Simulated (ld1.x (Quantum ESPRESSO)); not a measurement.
**iron PAW: all-electron and pseudo phase curves**

- Element: Fe
- Generator: ld1.x (Quantum ESPRESSO) 7.5
- Type: PAW
- Functional: LDA (PZ)
- Relativity: scalar-relativistic
- Frozen core: [Ne]
- Valence charge: 16
- Reference configuration: 3s2 3p6 3d6 4s1 4p1
- Partial waves: 3s (bound): rcut 1.35, rcutus 1.65 bohr; 4s (bound): rcut 1.35, rcutus 1.65 bohr; 3p (bound): rcut 1.25, rcutus 1.40 bohr; 4p (bound): rcut 1.25, rcutus 1.40 bohr; 3d (bound): rcut 1.10, rcutus 1.20 bohr; 3d channel at -0.35 Ry: rcut 1.10, rcutus 1.20 bohr
- Local potential: all-electron potential smoothed inside 1.35 bohr (lloc = -1)
- Core correction: Bessel-smoothed model core inside 1.05 bohr
- Augmentation charge: BESSEL, radius 0.90 bohr

The phase is arctan(r·u′/u) with u = r·R(r), unwrapped; energies in Ry, scanned from -9 to 5 Ry. A pole is an energy at which the radial function vanishes at the test radius. The pseudo phase is shifted by a multiple of π to meet the all-electron one at the reference energy, and phase errors are pseudo minus all-electron; the curves can meet again beyond the range given. Levels narrower than the energy grid can be missing from the lists of poles.

Question: For each channel, where are the poles, and over which energies does the pseudopotential scatter like the atom?

Answer:

| channel | radius (bohr) | reference energy (Ry) | poles, all-electron | poles, pseudo | unbroken range about the reference energy with phases within 0.05 rad | phase error 1 Ry above the reference energy (rad) |
| --- | --- | --- | --- | --- | --- | --- |
| s | 1.80 | -0.48 | -6.83 | -6.83 | the whole range | +0.002 |
| p | 1.80 | -0.17 | -4.25 | -4.25 | the whole range | -0.002 |
| d | 1.80 | -0.69 | -0.04 | -0.04 | the whole range | -0.000 |

The ghost test of this file was not conclusive. Its overlap operator is not positive definite in a basis up to 400 Ry (lowest eigenvalue s -0.04), so the file is unfit for use: the generalised eigenproblem breaks down once the basis is large enough, and its test numbers describe a broken file.

Phases in the s channel:

```
E (Ry)  all-electron  pseudo
 -9.00         1.336   1.337
 -8.76         1.327   1.328
 -8.52         1.316   1.317
 -8.28         1.302   1.302
 -8.04         1.281   1.281
 -7.80         1.246   1.247
 -7.56         1.177   1.178
 -7.32         0.939   0.941
 -7.08        -0.980  -0.979
 -6.84        -1.562  -1.562
 -6.60        -1.667  -1.667
 -6.36        -1.713  -1.712
 -6.12        -1.740  -1.739
 -5.88        -1.759  -1.758
 -5.64        -1.774  -1.774
 -5.40        -1.787  -1.786
 -5.16        -1.799  -1.798
 -4.92        -1.810  -1.810
 -4.68        -1.821  -1.821
 -4.44        -1.832  -1.832
 -4.20        -1.843  -1.843
 -3.96        -1.855  -1.855
 -3.72        -1.868  -1.867
 -3.48        -1.881  -1.881
 -3.24        -1.896  -1.895
 -3.00        -1.912  -1.911
 -2.76        -1.929  -1.929
 -2.52        -1.948  -1.948
 -2.28        -1.970  -1.970
 -2.04        -1.995  -1.995
 -1.80        -2.024  -2.023
 -1.56        -2.057  -2.056
 -1.32        -2.095  -2.095
 -1.08        -2.142  -2.141
 -0.84        -2.197  -2.197
 -0.60        -2.266  -2.266
 -0.36        -2.351  -2.351
 -0.12        -2.458  -2.458
  0.12        -2.594  -2.594
  0.36        -2.765  -2.764
  0.60        -2.973  -2.970
  0.84        -3.208  -3.204
  1.08        -3.447  -3.442
  1.32        -3.667  -3.660
  1.56        -3.853  -3.845
  1.80        -4.002  -3.994
  2.04        -4.119  -4.112
  2.28        -4.212  -4.205
  2.52        -4.287  -4.279
  2.76        -4.347  -4.340
  3.00        -4.397  -4.389
  3.24        -4.439  -4.431
  3.48        -4.474  -4.466
  3.72        -4.504  -4.496
  3.96        -4.530  -4.522
  4.20        -4.554  -4.545
  4.44        -4.574  -4.566
  4.68        -4.592  -4.584
  4.92        -4.609  -4.600
```

Time and hardware: the calculation behind this took 2.3 s of wall time on one thread (processor not recorded).
